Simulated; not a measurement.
Reactions of CH$_{4}$F$_{2}$O$_{2}$Si (`OC(F)O[SiH2]F`).

Gas-phase electronic energies from the program, PBE0-D4/def2-TZVP geometries. CCSD(T)/CBS adds triple-zeta CCSD(T) − MP2 to the extrapolated MP2 energy (def2 sets, frozen cores). This one scheme is used for every species. DFT in def2-TZVPP. Elements past krypton have def2 core potentials. For I, Se outer-core shells are correlated without core-valence functions, which leaves a few kJ/mol of doubt a bond. Scalar relativity is left out up to krypton. Each species was taken in one conformer, which may not be the lowest.

```tsv
reaction	CCSD/CBS(def2) (kJ/mol)	B2PLYP (kJ/mol)	PBE-D4 (kJ/mol)	PBE0-D4 (kJ/mol)
`OC(F)O[SiH2]F` + HCl → `OC(F)Cl` + `O[SiH2]F`	19	16	9	15
`OC(F)O[SiH2]F` + HI → `F[SiH2]I` + `OC(O)F`	24	28	13	15
`OC(F)O[SiH2]F` + `N[SiH2]S` → `N[SiH2]S[SiH2]F` + `OC(O)F`	37	40	19	23
`OC(F)O[SiH2]F` + `OC1BC1` → `OC1([SiH2]F)BC1` + `OC(O)F`	101	103	84	90
`OC(F)O[SiH2]F` + `[SiH3]N[SiH3]` → `F[SiH2]N([SiH3])[SiH3]` + `OC(O)F`	31	37	25	26
`OC(F)O[SiH2]F` + `B[SiH2]O` → `B[SiH2]O[SiH2]F` + `OC(O)F`	-24	-21	-19	-22
`OC(F)O[SiH2]F` + `C[SeH]` → `C[Se]C(O)F` + `O[SiH2]F`	17	19	13	20
`OC(F)O[SiH2]F` + `N[SiH](O)F` → `O[SiH](F)N[SiH2]F` + `OC(O)F`	35	38	31	31
```

**Question.** Give the CCSD(T)/CBS values in the same order. (Best estimate.)

**Answer.** The calculation gave: 17, 23, 34, 98, 29, -23, 14, 34 kJ/mol.

Largest T1 diagnostic: 0.013, for `OC1([SiH2]F)BC1`.

Wall times of runs on species here (2 to 13 atoms): PBE-D4/def2-TZVPP single point (19 runs), 0.25 to 4.2 s each on 2 to 4 threads, plus one NVIDIA H100 GPU for one of the runs; PBE0-D4/def2-TZVP vibrational analysis (13 runs), 1.5 s to 3.6 min each on 2 to 4 threads. They ran on various AMD EPYC, Arm Neoverse and Intel Xeon processors (where recorded). Some hosts and some GPUs were shared, and the program was a development build.
